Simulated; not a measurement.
Input:

```yaml
crystal:
  periodic: [false, false, false]
  atoms:
    - { symbol: O, position_ang: [0.867, -0.9356, 1.4591] }
    - { symbol: Ge, position_ang: [-0.6822, -0.4142, 0.5885] }
    - { symbol: O, position_ang: [-2.0806, -0.458, 1.7253] }
    - { symbol: F, position_ang: [-0.9248, -1.527, -0.7255] }
    - { symbol: O, position_ang: [-0.5129, 1.2505, -0.067] }
    - { symbol: Si, position_ang: [0.7513, 1.2191, -1.2141] }
    - { symbol: H, position_ang: [1.345, -1.4383, 0.7965] }
    - { symbol: H, position_ang: [-2.048, -1.385, 2.0337] }
    - { symbol: H, position_ang: [1.97087, 0.77516, -0.55606] }
    - { symbol: H, position_ang: [0.91576, 2.55591, -1.78278] }
    - { symbol: H, position_ang: [0.41784, 0.26002, -2.28679] }
basis:
  gaussian: { orbitals: def2-SVP }
hamiltonian:
  xc: pbe0
  dispersion: d4
relax:
  f_tol: 0.015
  max_steps: 40
```

Launched with:

```bash
$ dft run input.yaml --threads 2 --pin off --max-ram 3072MiB --backend cpu --events-out ev --progress --plain --runs-dir out
```

Hardware: 2 threads of Arm Neoverse V1, with other jobs on the host.

Roughly how long does this run take, and how much memory?

2.9 min, with a peak of 0.36 GiB, for 36 ionic steps.
